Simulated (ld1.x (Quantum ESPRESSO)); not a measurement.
# Pseudopotential generation for Th: TM, PBE, scalar-relativistic.

thorium (Th), norm-conserving Troullier–Martins (Kleinman–Bylander form), made with ld1.x (Quantum ESPRESSO) 7.5 (PBE, scalar-relativistic). Core [Xe] 4f14 5d10, reference 5f0 6s2 6p6 6d2 7s1 7p0 (charge +1). Waves: 6s (bound): rc 1.50 bohr; 6p (bound): rc 2.60 bohr; 5f (bound, empty): rc 1.15 bohr; 6d (bound): rc 3.60 bohr. Local part: the d channel. Core correction: a·sin(br)/r model core inside 0.95 bohr.

Occupied shells without a wave of their own: 7s. They enter only through the test configuration that unscreens the potential, and ld1.x also counts them in the model core charge.

All-electron outer shells of the reference configuration (PBE, scalar-relativistic, ld1.x):

```tsv
shell	level (eV)	outermost node (bohr)	outermost maximum (bohr)
5p	-196.61	0.42	0.73
5d	-96.93	0.44	0.83
6s	-51.90	0.81	1.42
6p	-29.33	0.93	1.67
5f	-9.78	0.46	1.15
7s	-9.46	1.81	3.40
6d	-8.65	1.12	2.37
7p	-5.49	2.24	4.43
```

Results:

- Cutoffs needed: 45 Ry and 90 Ry (the cutoffs (Ry, on a coarse ladder) from which the occupation-weighted sum of valence levels, in a spherical-Bessel basis at the reference potential, stays within 10 and 1 mRy of its value at 400 Ry) The cutoffs count occupied waves only; the empty 5f level needs 110 Ry at the loose tolerance.
- Ghost test: no extra level below or beside the all-electron valence levels (s, p, f, d tested) (spherical-Bessel basis up to 400 Ry, 20 bohr box)
- Configuration tests: 3 of 7 tests not solved or not reliable; not counted: 5f0 6s2 6p6 6d2 7s2 7p0 (solver errors, printed error -846 eV); 5f0 6s2 6p6 6d1 7s2 7p0 (solver errors, printed error -882 eV); 5f1 6s2 6p6 6d2 7s0 7p0 (solver errors, printed error -866 eV)

The potential misses its own reference levels by up to 2.1 eV, so it is not fit for use. ld1.x takes every shell without a wave as core, so the model core holds the 7s electrons as well and exchange and correlation see them twice. This cancels in the reference configuration, but the file is broken for other ones, and its errors say nothing about a proper core correction.

Generation and tests took about 8.9 s on one core of a shared server CPU.
